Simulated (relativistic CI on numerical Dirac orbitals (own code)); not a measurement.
**Radial parameters of Sg74+**

Computed by Dirac-Coulomb-Breit CI, KLI orbitals optimised for each configuration, a model potential for QED, unscaled Slater integrals (own radial code, finite nucleus).

Slater integrals F^k, G^k are unscaled and averaged over j, outside the closed core [Ar] 3d10; ζ comes from projecting the Hamiltonian with its Breit term on Σ l·s of the shell.

- 4s²4p²: F^2(4p,4p) = 406210, ζ(4p) = 3.7286e+06 cm⁻¹; <r>(4p) = 0.2434, <r^2>(4p) = 0.06767 (bohr units).
- 4s²4p4d: ζ(4p) = 3.7316e+06, F^2(4p,4d) = 402760, G^1(4p,4d) = 489570, G^3(4p,4d) = 314690, ζ(4d) = 419050 cm⁻¹; <r>(4p) = 0.2435, <r^2>(4p) = 0.06769, <r>(4d) = 0.2432, <r^2>(4d) = 0.06791 (bohr units).
- 4s4p³: F^2(4p,4p) = 406230, G^1(4s,4p) = 527350, ζ(4p) = 3.7265e+06 cm⁻¹; <r>(4s) = 0.2302, <r^2>(4s) = 0.05997, <r>(4p) = 0.2434, <r^2>(4p) = 0.06766 (bohr units).

Averages of the first 10 configurations, taken without configuration mixing, which lowers the lowest level and can move excited configurations by several eV; other configurations of the list can lie among them:

| Configuration | Parity | States | Average energy above the lowest level (eV) |
| --- | --- | --- | --- |
| 4s²4p² | even | 15 | 922.2 |
| 4s²4p4d | odd | 60 | 1512.2 |
| 4s4p³ | odd | 40 | 1580.8 |
| 4s²4d² | even | 45 | 2107.6 |
| 4s²4p4f | even | 84 | 1881.2 |
| 4p⁴ | even | 15 | 2257.7 |
| 4s4p²4d | even | 300 | 2162.9 |
| 4s²4f² | even | 91 | 2842.6 |
| 4s4p²4f | odd | 420 | 2532.0 |
| 4p²4d² | even | 675 | 3411.6 |

Run time: the calculation behind this needed 1.2 s of wall time on one thread (processor not recorded).
